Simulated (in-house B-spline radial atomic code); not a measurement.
## Fr⁺: [Xe] (4f5/2)6 (4f7/2)7 5d10 6s2 6p6 7s1 (with a hole in an inner shell)

Level of theory: Dirac-Hartree-Fock, average of the jj configuration, Fermi nucleus of rms radius 5.6951 fm; calculated with a B-spline radial code for spherical atoms.

Screening seen three ways: the hydrogenic charge with the same mean radius, Z_r = [3n² - l(l+1)]/(2<r>), the one with the same energy, Z_e = n√(-2ε), and Slater's rules. Values are occupation-weighted means over j. An effective charge above Z reflects the relativistic contraction of the inner shells.

```csv
shell,electrons,ε (eV),<r> (bohr),Z_r,Z_e,Slater
1s,2,-101870,0.0148,101.34,86.53,86.70
2s,2,-18825,0.06146,97.62,74.39,82.85
2p,6,-16148,0.05653,88.45,68.90,82.85
3s,2,-4751.3,0.1596,84.57,56.06,75.75
3p,6,-3973.7,0.162,77.14,51.27,75.75
3d,10,-3136.6,0.1485,70.71,45.55,65.85
4s,2,-1217.2,0.3488,68.80,37.83,59.25
4p,6,-954.15,0.3709,62.01,33.50,59.25
4d,10,-637.69,0.3881,54.10,27.38,47.85
4f,13,-308.43,0.3915,45.98,19.04,36.80
5s,2,-272.58,0.7466,50.22,22.38,30.20
5p,6,-189.73,0.833,43.82,18.67,30.20
5d,10,-86.536,1.004,34.37,12.61,16.85
6s,2,-48.91,1.723,31.33,11.38,10.25
6p,6,-27.436,2.09,25.36,8.52,10.25
7s,1,-9.4187,4.552,16.15,5.82,3.20
```

The least bound orbital is 7s1/2 at -9.419 eV, and it is also the most diffuse (<r> = 4.552 bohr). The part-filled 4f shell lies below the filled 6p shell in orbital energy.

For the 1s electron the small component carries 11.2 % of the norm, the zero-frequency Breit interaction raises the level by 420.8 eV, self-energy by 280.1 eV, and vacuum polarisation lowers it by 64.53 eV.

Timing: the run behind this took 2.7 s of wall time on one thread (processor not recorded).
